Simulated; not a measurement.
All-electron atom: the zirconium ion Zr4+ in [Ar] 3d10 4s2 4p5 5s1 (not the ground configuration). Calculated with a radial shooting solver on a logarithmic mesh with Libxc functionals: scalar-relativistic Kohn-Sham, BLYP, spin-unpolarised, spherical densities, finite nucleus; Fermi nuclear charge, rms radius 4.2694 fm.

X-ray form factor f0, the Fourier transform of the density (f0(0) = 36):

sin(theta)/lambda (1/angstrom)  f0 (electrons)
0.05                                    35.552
0.1                                     34.335
0.15                                    32.644
0.2                                     30.762
0.25                                    28.871
0.3                                     27.053
0.4                                     23.765
0.5                                     21.005
0.6                                     18.707
0.8                                     14.941
1                                       11.862
1.25                                     9.019
1.5                                      7.252
2                                        5.554

Run time: the run behind this took 0.11 s of wall time on one thread (processor not recorded).
